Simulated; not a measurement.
Calculated with an electronic-structure code (gas phase, PBE0-D4/def2-TZVP geometries, no zero-point term in ΔE). CBS: MP2 limit from def2 TZ/QZ plus the TZ coupled-cluster correction, frozen cores. This one scheme is used for every species. Functionals use def2-TZVPP. One conformer a species, not always the lowest.

`BN[SiH2][SiH3]` + `N=C(O)Cl` → `BOC(=N)Cl` + `N[SiH2][SiH3]`  (ligand exchange at a B–N bond)

```
             level  ΔE (kJ/mol)
        r2SCANh-D4         45.4
           ωB97X-V         39.7
           ωB97M-V         41.0
      MP2/def2-SVP         47.6
  CCSD(T)/def2-SVP         45.3
    MP2/def2-TZVPP         41.6
SCS-MP2/def2-TZVPP         38.9
     HF/def2-QZVPP         32.1
```

(1) What does CCSD(T)/CBS give? (Best estimate.)

Largest T1 diagnostic among the species: 0.014.

Answers

(1) The calculation gave: +39.3 kJ/mol. The listed levels differ from it by 6.1, 0.4, 1.7, 8.3, 6.0, 2.3, -0.4, -7.2 kJ/mol.

At CCSD(T), def2-SVP lies +6.0 kJ/mol from the extrapolated value and def2-TZVPP +0.3 kJ/mol. Leaving LDA and LC-ωPBE aside and taking each functional with its dispersion term where it has one, the values, not all of them listed here, spread over 9.4 kJ/mol, from BHLYP-D4 to PBE-D4.

CCSD(T)/CBS has its own doubt, a few kJ/mol and more with outer-core shells, so smaller differences from it don't rank the levels.

Wall times of runs on species here (6 to 12 atoms): CCSD(T)/def2-SVP single point (4 runs), 1.4 to 7.5 s each; PBE0-D4/def2-TZVP vibrational analysis (3 runs), 58 s to 3.9 min each. They ran on 2 to 4 threads of various Arm Neoverse processors (where recorded). Some hosts were shared with other jobs. The program was a development build.
